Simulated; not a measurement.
Reactions of CH$_{4}$FInS, SMILES `FC[S][InH2]`.

Isolated molecules relaxed with PBE0-D4/def2-TZVP; ΔE leaves out vibrations. CCSD(T)/CBS is the MP2 limit (def2-TZVPP, def2-QZVPP) plus CCSD(T) − MP2 in def2-TZVPP, frozen cores. This one scheme is used for every species, atoms too. For atomizations the MP2-based limit and the directly extrapolated one differ by several kJ/mol either way, and by 10 to 25 for some Ge, Se and Sn compounds, so smaller differences from it don't rank the levels. Open shells (•) are unrestricted, without spin–orbit coupling. Spin–orbit coupling would lower the free atoms: a little for C, F, S; strongly for In. def2 core potentials past Kr. For In, Se outer-core shells are correlated without core-valence functions, so the limit isn't a true one: a few kJ/mol of doubt a bond, and 10 to 20 or more in all where bonds break to atoms. Scalar relativity is left out up to krypton. Each species was taken in one conformer, which may not be the lowest. Close contacts that the SMILES don't draw, and that count in the energies: In···O 2.46 Å in `[SiH3][SiH2]OC[S][InH2]`.

```json
{"reaction": "`FC[S][InH2]` + `NB(N)O` → `NB(O)NCF` + `[SH][InH2]`", "HF/CBS(def2) (kJ/mol)": "-26"}
{"reaction": "`FC[S][InH2]` + `B1CO1` → `[InH2][CH]1BO1` + `FCS`", "HF/CBS(def2) (kJ/mol)": "125"}
{"reaction": "`FC[S][InH2]` + HCl → `[Cl][InH2]` + `FCS`", "HF/CBS(def2) (kJ/mol)": "-56"}
{"reaction": "`FC[S][InH2]` + `O[SiH2][SiH3]` → `[SiH3][SiH2]OC[S][InH2]` + H–F", "HF/CBS(def2) (kJ/mol)": "26"}
{"reaction": "`FC[S][InH2]` + `[SiH3][SeH]` → `FC[Se][SiH3]` + `[SH][InH2]`", "HF/CBS(def2) (kJ/mol)": "-3"}
{"reaction": "`FC[S][InH2]` → C• + F• + 4 H• + In• + S•", "HF/CBS(def2) (kJ/mol)": "1660"}
{"reaction": "`FC[S][InH2]` + `[SiH3]OCS` → `[SiH3]O[CH](S)[InH2]` + `FCS`", "HF/CBS(def2) (kJ/mol)": "141"}
{"reaction": "`FC[S][InH2]` → `[CH]F` + `[SH][InH2]`", "HF/CBS(def2) (kJ/mol)": "298"}
{"reaction": "`FC[S][InH2]` + H₂ → `C[S][InH2]` + H–F", "HF/CBS(def2) (kJ/mol)": "-101"}
{"reaction": "`FC[S][InH2]` + H₂Se → `[SeH][InH2]` + `FCS`", "HF/CBS(def2) (kJ/mol)": "-34"}
```

Q: Give the CCSD(T)/CBS values in the same order. (Best estimate.)

A: the program gave: -18, 116, -32, -27, -3, 2377, 110, 352, -103, -25 kJ/mol.

Largest T1 diagnostic: 0.018, for `[CH]F`.

Wall-clock times of runs on species here (2 to 15 atoms): PBE0-D4/def2-TZVPP single point (21 runs), 0.05 to 25 s each on 2 to 4 threads, plus one NVIDIA H100 GPU for 2 of the runs; CCSD(T)/def2-TZVPP single point (21 runs), 0.1 s to 6.5 min each on 2 to 4 threads, plus one NVIDIA H100 GPU for 4 of the runs; MP2/def2-QZVPP single point (12 runs), 5.5 to 32 s each on 2 to 4 threads, plus one NVIDIA H100 GPU for 2 of the runs; PBE0-D4/def2-TZVP vibrational analysis (19 runs), 0.15 s to 3.7 min each on 2 to 4 threads, plus one NVIDIA H100 GPU for one of the runs. They ran on various AMD EPYC, Arm Neoverse and Intel Xeon processors (where recorded). Some hosts and some GPUs were shared, so the times are rough. The program was a development build.
